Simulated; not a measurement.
Starting geometry of a relaxation: HfF4 (intended: SMILES [F][Hf]([F])([F])[F]), all coordinates scaled by 0.88.

```xyz
5

Hf     0.0003     0.0004     0.0005
F      1.0510     0.7536    -0.9468
F      0.7808    -1.0091     0.9690
F     -1.0369    -0.8224    -0.9022
F     -0.7952     1.0776     0.8795
```
Charge 0, spin multiplicity 1.

### Question
Does this structure survive relaxation with PBE0/def2-TZVP with def2 ECPs, restricted as run, and what comes out?

### Answer
After 5 energy evaluations the energy has fallen by 898.9 kJ/mol and the intended bonds are there. The end point (Td): minimum.

Final geometry:
```xyz
5

Hf     0.0000     0.0000     0.0000
F      1.2444     0.8921    -1.1203
F      0.9252    -1.1943     1.1476
F     -1.2283    -0.9738    -1.0688
F     -0.9413     1.2762     1.0416
```

Spin–orbit coupling is left out, which matters for heavy atoms. Bonds are judged by distance (1.2 times the sum of covalent radii, 1.32 for bridging hydrogen, 1.5 where pieces are held stiffly; atoms across a flat four-ring of two O, N, S or halogen bridges, and doubly bridged s-block atoms, are not joined).
